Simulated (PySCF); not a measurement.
Intended: trans-1,3-butadiene (C₄H₆), singlet, at a GFN2-xTB geometry, CAMB3LYP/6-31G* run with PySCF.

Input for PySCF:
```python
from pyscf import gto, scf, dft

mol = gto.M(
    atom='''
C     0.600984    1.729885    0.006604
C     0.601825    0.401396    0.004979
C    -0.601825   -0.401396   -0.004979
C    -0.600984   -1.729885   -0.006604
H     1.512320    2.302754    0.014100
H    -0.318292    2.292931    0.000444
H     1.537142   -0.143656    0.011281
H    -1.537142    0.143656   -0.011281
H     0.318292   -2.292931   -0.000444
H    -1.512320   -2.302754   -0.014100
''',
    basis='6-31g*',
    charge=0,
    spin=0,
    verbose=3,
)

mf = dft.RKS(mol)
mf.xc = 'camb3lyp'
mf.omega = 0
mf.kernel()
```

What the program printed (banner, timings and long lists left out):

```
converged SCF energy = -164.159594286725
```

Problem. What went wrong, and how is it mended?

Solution. mf.omega = 0 was set on a range-separated functional. The run ends without an error, but with the wrong result: -164.15959 Eh against -155.88336 Eh for the correct input (-8.28 Eh). Mend: drop the line.
```diff
 mf.xc = 'camb3lyp'
-mf.omega = 0
 mf.kernel()
```
